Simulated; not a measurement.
Born–Oppenheimer molecular dynamics of C$_{2}$H$_{2}$SSi (6 atoms, charge 0, multiplicity 1). It starts at the highest image of a converged band. Of that band: Neighbouring images differ by up to 1.7 eV, so the band resolves the path poorly. A vibrational analysis at the climbing image gives one clearly imaginary mode, 918i cm⁻¹: a first-order saddle point.

Theory: UKS B3LYP-D4/def2-mTZVP.

| Property | Result |
| --- | --- |
| ensemble | NVE (velocity Verlet) |
| time step | 0.5 fs |
| steps asked | 200 |
| starting velocities drawn for | 300 K |
| seed | 8992 |

Frames 1 fs apart, positions in Å, forces in eV/Å.

Velocities at 5.0 fs (Å/ps):

```
C 4.06 -2.65 -1.12
Si -1.00 -0.62 0.37
C -4.77 -2.25 6.50
S 0.84 1.71 -1.89
H 9.49 -6.43 -7.30
H 0.31 27.37 -7.10
```

```xyz
6
Properties=species:S:1:pos:R:3:forces:R:3 time_fs=5.0 energy_less_start_eV=0.031 T=241
C -1.187 0.978 0.190 -0.61 0.15 0.18
Si 0.479 0.402 0.211 0.63 -0.50 0.36
C 0.613 -1.476 0.227 -0.52 1.12 -0.24
S 1.407 -2.756 0.512 0.58 -1.00 0.24
H 0.037 0.726 -1.202 -0.01 0.10 -0.48
H -1.279 2.062 0.075 -0.06 0.12 -0.06
6
Properties=species:S:1:pos:R:3:forces:R:3 time_fs=6.0 energy_less_start_eV=0.043 T=218
C -1.183 0.975 0.189 -0.87 1.09 0.09
Si 0.478 0.401 0.212 0.73 -0.52 0.26
C 0.608 -1.478 0.233 -0.55 1.18 -0.25
S 1.408 -2.754 0.510 0.61 -1.06 0.25
H 0.047 0.720 -1.211 0.03 0.07 -0.39
H -1.279 2.088 0.068 0.04 -0.76 0.04
6
Properties=species:S:1:pos:R:3:forces:R:3 time_fs=7.0 energy_less_start_eV=0.065 T=175
C -1.180 0.974 0.188 -1.06 1.69 0.04
Si 0.478 0.400 0.212 0.79 -0.51 0.11
C 0.603 -1.479 0.239 -0.52 1.16 -0.25
S 1.409 -2.753 0.508 0.61 -1.05 0.24
H 0.056 0.715 -1.224 0.09 0.04 -0.25
H -1.278 2.108 0.061 0.10 -1.32 0.11
6
Properties=species:S:1:pos:R:3:forces:R:3 time_fs=8.0 energy_less_start_eV=0.074 T=158
C -1.178 0.974 0.187 -1.16 1.93 0.02
Si 0.477 0.399 0.213 0.78 -0.49 -0.07
C 0.597 -1.479 0.245 -0.45 1.06 -0.23
S 1.411 -2.752 0.507 0.56 -0.98 0.22
H 0.067 0.710 -1.240 0.15 -0.01 -0.08
H -1.277 2.115 0.055 0.12 -1.51 0.13
6
Properties=species:S:1:pos:R:3:forces:R:3 time_fs=9.0 energy_less_start_eV=0.060 T=186
C -1.177 0.975 0.186 -1.15 1.79 0.05
Si 0.477 0.398 0.213 0.72 -0.45 -0.25
C 0.591 -1.478 0.251 -0.33 0.89 -0.20
S 1.412 -2.752 0.505 0.47 -0.85 0.20
H 0.079 0.705 -1.256 0.21 -0.05 0.09
H -1.274 2.109 0.051 0.08 -1.33 0.12
6
Properties=species:S:1:pos:R:3:forces:R:3 time_fs=10.0 energy_less_start_eV=0.032 T=239
C -1.176 0.977 0.186 -1.04 1.28 0.13
Si 0.477 0.397 0.214 0.61 -0.41 -0.41
C 0.585 -1.476 0.257 -0.18 0.68 -0.17
S 1.414 -2.751 0.504 0.34 -0.68 0.16
H 0.093 0.699 -1.272 0.26 -0.08 0.23
H -1.271 2.089 0.047 0.00 -0.79 0.05
6
Properties=species:S:1:pos:R:3:forces:R:3 time_fs=11.0 energy_less_start_eV=0.016 T=270
C -1.177 0.981 0.185 -0.86 0.42 0.27
Si 0.478 0.395 0.214 0.46 -0.36 -0.55
C 0.578 -1.474 0.262 0.00 0.42 -0.13
S 1.415 -2.751 0.502 0.19 -0.47 0.12
H 0.110 0.693 -1.285 0.32 -0.11 0.34
H -1.268 2.062 0.044 -0.12 0.10 -0.06
6
Properties=species:S:1:pos:R:3:forces:R:3 time_fs=12.0 energy_less_start_eV=0.027 T=249
C -1.178 0.985 0.184 -0.65 -0.59 0.45
Si 0.478 0.394 0.214 0.30 -0.30 -0.66
C 0.571 -1.472 0.268 0.19 0.15 -0.08
S 1.417 -2.751 0.501 0.04 -0.25 0.08
H 0.129 0.686 -1.295 0.37 -0.13 0.41
H -1.266 2.037 0.041 -0.24 1.12 -0.20
6
Properties=species:S:1:pos:R:3:forces:R:3 time_fs=13.0 energy_less_start_eV=0.044 T=216
C -1.179 0.989 0.184 -0.49 -1.30 0.61
Si 0.479 0.392 0.214 0.15 -0.24 -0.72
C 0.565 -1.469 0.273 0.38 -0.12 -0.04
S 1.419 -2.751 0.499 -0.13 -0.03 0.04
H 0.152 0.677 -1.302 0.41 -0.14 0.43
H -1.266 2.021 0.035 -0.33 1.83 -0.32
6
Properties=species:S:1:pos:R:3:forces:R:3 time_fs=14.0 energy_less_start_eV=0.031 T=243
C -1.181 0.991 0.184 -0.42 -1.28 0.66
Si 0.479 0.390 0.214 0.03 -0.18 -0.75
C 0.559 -1.466 0.278 0.56 -0.37 0.01
S 1.421 -2.751 0.498 -0.28 0.17 0.01
H 0.179 0.667 -1.304 0.45 -0.14 0.40
H -1.269 2.023 0.026 -0.34 1.80 -0.32
6
Properties=species:S:1:pos:R:3:forces:R:3 time_fs=15.0 energy_less_start_eV=-0.013 T=326
C -1.184 0.993 0.185 -0.46 -0.54 0.60
Si 0.480 0.388 0.213 -0.08 -0.11 -0.74
C 0.553 -1.464 0.284 0.73 -0.60 0.05
S 1.422 -2.751 0.496 -0.42 0.35 -0.02
H 0.210 0.656 -1.302 0.48 -0.14 0.32
H -1.275 2.042 0.015 -0.26 1.04 -0.21
6
Properties=species:S:1:pos:R:3:forces:R:3 time_fs=16.0 energy_less_start_eV=-0.049 T=396
C -1.187 0.994 0.186 -0.54 0.46 0.48
Si 0.481 0.386 0.212 -0.17 -0.06 -0.69
C 0.548 -1.462 0.289 0.86 -0.77 0.08
S 1.424 -2.751 0.495 -0.53 0.49 -0.04
H 0.246 0.644 -1.297 0.52 -0.13 0.20
H -1.284 2.070 0.002 -0.13 0.02 -0.03
```

Of the whole run (100 fs, mean temperature of the second half 1004 K): The conserved energy stayed within 0.2 meV per atom of its start (net change 0.17 meV per atom), so the integration is sound. The system heated up, since it started high on the potential surface and ran downhill. A run of 0.1 ps of so small a system gives no equilibrium averages.

Time of the run: 6.5 min on 2 threads of Intel(R) Xeon(R) Platinum 8488C (Sapphire Rapids) (shared host), peak memory 0.27 GiB.
